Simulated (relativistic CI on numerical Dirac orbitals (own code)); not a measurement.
Computed by Dirac-Coulomb-Breit CI, separate exchange-only KLI orbitals for each configuration, a model potential for QED, unscaled Slater integrals (own radial code, finite nucleus).

The strongest absorption lines from the ground level of an ion, among the configurations computed and to levels below about 446 eV (vacuum wavelength in Å, gf): 35.238 (0.8), 35.244 (5.9), 35.803 (2.4), 36.022 (0.47), 38.788 (0.62), 42.548 (0.35), 42.584 (0.47), 43.408 (0.44).

Problem. Which ion is it?
A. Th LIV
B. Th LII
C. Pb XLIV
D. Th L

Solution. B. Th LII has 39 electrons and the ground level 4s²4p⁶4d³ ²D3/2; the strongest line goes to 4s²4p⁶4d²4f ⁴G°5/2. The pattern of lines fixes the number of electrons, and along that sequence the line energies rise steadily with the charge (about as its square where n changes within one kind of shell, about linearly where n is kept but much faster in heavy ions where fine structure, which grows about as Z⁴, sets the gap, and irregularly where shells cross), which fixes Z. Configurations outside the model, such as inner-shell arrays, can give stronger lines. At this charge energies of transitions that change n are usually good to better than 1 %, and those within a shell (Δn = 0) to a few per cent.

LS names give the leading component of a level, which can be under half, so a name can repeat, a term be missing and a line seem to break the LS rules.

Time and hardware: the run behind this took 2.5 s (wall time) on one thread of AMD EPYC 7R43 (Zen 3). The host was shared with other jobs, which can slow a run.
